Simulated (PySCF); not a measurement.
Geometry:
| atom | x (Å) | y (Å) | z (Å) |
| --- | --- | --- | --- |
| Ti1 | -1.312 | -1.239 | -0.020 |
| F2 | -0.976 | -0.927 | 1.707 |
| F3 | -0.951 | -0.892 | -1.736 |
| O4 | 0.966 | -0.989 | 0.008 |
| C5 | 1.680 | -1.542 | -1.081 |
| C6 | 1.314 | 0.335 | 0.371 |
| C7 | 0.394 | 1.313 | -0.334 |
| O8 | -0.952 | 1.019 | -0.002 |
| C9 | -1.492 | 1.738 | 1.090 |
| H10 | 2.754 | -1.583 | -0.837 |
| H11 | 1.517 | -0.972 | -2.008 |
| H12 | 1.296 | -2.560 | -1.221 |
| H13 | 1.187 | 0.400 | 1.462 |
| H14 | 2.370 | 0.534 | 0.126 |
| H15 | 0.636 | 2.353 | -0.062 |
| H16 | 0.475 | 1.206 | -1.425 |
| H17 | -1.490 | 2.816 | 0.862 |
| H18 | -0.939 | 1.540 | 2.022 |
| H19 | -2.525 | 1.390 | 1.214 |
| F20 | -3.030 | -0.956 | -0.001 |
| F21 | -1.109 | -2.968 | -0.063 |

Geometry: PBE0-D3(BJ)/def2-SVP; GIAO shifts from PySCF 2.14.0 with density-fitted response routines, gas phase, non-relativistic, averaged over equivalent atoms.

At PBE0/pcSseg-1 (pcSseg-2 on Ti) (293 basis functions):
```
                  atoms  δ (ppm)
                    Ti1  -1040.8
                F20/F21    311.6
                  F2/F3    231.5
                  O4/O8     36.4
                  C6/C7     69.9
                  C5/C9     60.4
        H13/H14/H15/H16     3.69
H10/H11/H12/H17/H18/H19     3.58
```

Shifts are taken against calculated references (same method and geometry level): TiCl4 for ⁴⁹Ti (-940.31 ppm); CFCl3 for ¹⁹F (177.25 ppm); H2O for ¹⁷O (334.56 ppm); ¹³C (184.41 ppm) and ¹H (31.27 ppm) vs TMS.

Predict the values at PBE/pcSseg-1 (pcSseg-2 on Ti) on the same geometry.

Results:


| atoms | δ at PBE/pcSseg-1 (pcSseg-2 on Ti) | change |
| --- | --- | --- |
| Ti1 | -929.1 | +111.7 |
| F20/F21 | 304.2 | -7.4 |
| F2/F3 | 236.6 | +5.1 |
| O4/O8 | 53.9 | +17.5 |
| C6/C7 | 72.4 | +2.5 |
| C5/C9 | 62.1 | +1.7 |
| H13/H14/H15/H16 | 3.78 | +0.09 |
| H10/H11/H12/H17/H18/H19 | 3.63 | +0.05 |

Scale: ⁴⁹Ti (σ = -987.14 ppm) against TiCl4; ¹⁹F (σ = 144.73 ppm) against CFCl3; ¹⁷O (σ = 334.63 ppm) vs H2O; TMS for ¹³C (σ = 180.03 ppm), ¹H (σ = 31.20 ppm) (reference shieldings calculated alike).

The largest change is at Ti1 (Ti bonded to 4 F, 2 O). Cost: 293 basis functions.

The averaged H atoms aren't alike in the static structure (σ from 27 to 29 ppm); the average presumes fast exchange among these sites. Unscaled 19F shifts against computed CFCl3 carry errors that often reach 10 to 50 ppm. Experimental scales use liquid or dissolved standards, which lie at an offset from isolated H2O (liquid H2O: subtract about 36 ppm).

Wall-clock times with 21 atoms in the input: PBE/pcSseg-1 Ti:pcSseg-2 NMR shielding, 58 s; PBE0/pcSseg-1 Ti:pcSseg-2 NMR shielding, 66 s. They ran on 2 threads of Intel Xeon Platinum 8559C. Each time covers all that its run computed. The hosts were shared with other jobs, which can slow a run.
